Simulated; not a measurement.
The europium ion Eu61+, 2 electrons, occupied as [He].

Calculated with a radial shooting solver on a logarithmic mesh with Libxc functionals: scalar-relativistic Kohn-Sham, LDA (Slater exchange, Perdew-Wang correlation), spin-polarised, spherical densities, point nucleus.

Energy parts (eV):
total: -113088.96
kinetic: 127209.55
electron-nucleus: -241609.83
Hartree: 2318.70
exchange-correlation: -1007.37

Orbitals (lengths in bohr, moments of r in powers of bohr; <r^-3> diverges for s and p1/2):
| orbital | occ. | eigenvalue (eV) | <r^-3> | <r^2> |
|---|---|---|---|---|
| 1s | 2 | -55551.87 | - | 0.0006714 |
| 2s | 0 | -13820.73 | - | 0.009473 |
| 2p | 0 | -13172.12 | 12610 | 0.007326 |

The highest occupied level is 1s at -55552 eV. Summed over all electrons, <r^2> = 0.001343 bohr^2, which gives a Langevin (diamagnetic) susceptibility term of -0.00106 x 10^-6 cm^3/mol. For comparison, the ionisation energy in NIST's Atomic Spectra Database is 55865.9 eV (theoretical). In exact Kohn-Sham theory the highest level is minus the ionisation energy, but local and semilocal functionals leave it too shallow, through self-interaction and a potential that decays too fast; potentials with the right tail come closer.

Time and hardware: the calculation behind this took 0.05 s of wall time on one thread (processor not recorded).
